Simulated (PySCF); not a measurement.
Predicted microwave data (PySCF 2.14.0, PBE0-D3(BJ)/def2-SVP geometry optimisation, gas phase) for one isomer of C3H11FSi2:

* Rotational constants: A = 4725, B = 1039, C = 936.0 MHz
* Dipole components: |μa| = 0.27 D, |μb| = 0.98 D, |μc| = 0.27 D
* Inertial defect: -53.26 u·Å²
* κ: -0.95

Question: Which candidate fits, each taken in the one conformer that was computed?
A. `[F:1][CH2:2][C@@H:3]([SiH3:4])[CH2:5][SiH3:6]` with F1–C2–C3–Si4 172°, C2–C3–C5–Si6 58°
B. `[CH3:1][C@@H:2]([CH2:3][F:4])[SiH2:5][SiH3:6]` with C1–C2–C3–F4 66°, C1–C2–Si5–Si6 -67°
C. `[CH3:1][SiH2:2][C@H:3]([F:4])[CH2:5][SiH3:6]` with C1–Si2–C3–F4 57°, Si2–C3–C5–Si6 165°
D. `[CH3:1][C@H:2]([F:3])[CH:4]([SiH3:5])[SiH3:6]` with C1–C2–C4–Si5 77°
E. `[CH3:1][SiH2:2][CH2:3][C@@H:4]([F:5])[SiH3:6]` with C1–Si2–C3–C4 -76°, Si2–C3–C4–F5 48°

Answer: E. It is C[SiH2]C[C@@H](F)[SiH3], a near-prolate asymmetric top, point group C1. The candidates at the same level (rigid rotor, commonest isotopes):

```tsv
SMILES	A (MHz)	B (MHz)	C (MHz)	μa (D)	μb (D)	μc (D)	Δ (u·Å²)	point group	rotor
C[SiH2][C@H](F)C[SiH3]	4393	1027	1003	0.73	1.41	0.55	-102.85	C1	near-prolate asymmetric top
C[C@@H](CF)[SiH2][SiH3]	2650	1571	1293	1.88	1.05	0.42	-121.56	C1	asymmetric top
C[SiH2]C[C@@H](F)[SiH3]	4725	1039	936.0	0.27	0.98	0.27	-53.26	C1	near-prolate asymmetric top
FC[C@@H]([SiH3])C[SiH3]	3148	1304	973.1	1.75	0.30	0.28	-28.86	C1	asymmetric top
C[C@H](F)C([SiH3])[SiH3]	2387	1804	1236	0.76	1.14	0.12	-83.10	C1	asymmetric top
```

`C[SiH2][C@H](F)C[SiH3]` has C 7 % too high; `FC[C@@H]([SiH3])C[SiH3]` has A 33 % too low; `C[C@H](F)C([SiH3])[SiH3]` has B 74 % too high; `C[C@@H](CF)[SiH2][SiH3]` has B 51 % too high. No structure here is proved a minimum.

Timing: 5 timed runs behind this (PBE0-D3(BJ)/def2-SVP geometry optimisation; inputs of 17 atoms) took 56 s to 2.6 min of wall time each (median 75 s), on one thread (processor not recorded).
